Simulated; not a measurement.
Zn+, configuration [Ar] 3d10 4s1.

All-electron calculation, scalar-relativistic Kohn-Sham, PBE, spin-polarised, spherical densities, point nucleus; open shells are filled with parallel spins first. Program: a radial shooting solver on a logarithmic mesh with Libxc functionals.

Energy parts (Ry):
| part | energy |
|---|---|
| total | -3591.33221 |
| kinetic | 3648.55193 |
| electron-nucleus | -8634.05871 |
| Hartree | 1536.80542 |
| exchange-correlation | -142.63085 |

Orbitals (lengths in bohr, moments of r in powers of bohr; r(max) is where P^2 peaks):
| orbital | occ. | eigenvalue (Ry) | r(max) |
|---|---|---|---|
| 1s up | 1 | -700.8408 | 0.03291 |
| 1s down | 1 | -700.8374 | 0.03291 |
| 2s down | 1 | -85.83152 | 0.1893 |
| 2s up | 1 | -85.83085 | 0.1892 |
| 2p up | 3 | -74.49137 | 0.1521 |
| 2p down | 3 | -74.49118 | 0.1521 |
| 3s up | 1 | -10.20656 | 0.5882 |
| 3s down | 1 | -10.20504 | 0.5882 |
| 3p up | 3 | -6.84000 | 0.5924 |
| 3p down | 3 | -6.83674 | 0.5924 |
| 3d up | 5 | -1.45707 | 0.5672 |
| 3d down | 5 | -1.44101 | 0.5663 |
| 4s up | 1 | -1.06728 | 1.988 |
| 4s down | 0 | -0.97953 | 1.981 |

The highest occupied level is 4s up at -14.521 eV. Summed over all electrons, <r^2> = 22.43 bohr^2, which gives a Langevin (diamagnetic) susceptibility term of -17.8 x 10^-6 cm^3/mol. Spin moment in Bohr magnetons: 1. The density falls to 0.001 e/bohr^3 at r = 3.62 bohr. For comparison, the ionisation energy in NIST's Atomic Spectra Database is 17.964 eV (measured). In exact Kohn-Sham theory the highest level is minus the ionisation energy, but local and semilocal functionals leave it too shallow, through self-interaction and a potential that decays too fast; potentials with the right tail come closer.

Timing: the run behind this took 0.17 s (wall time) on one thread (processor not recorded).
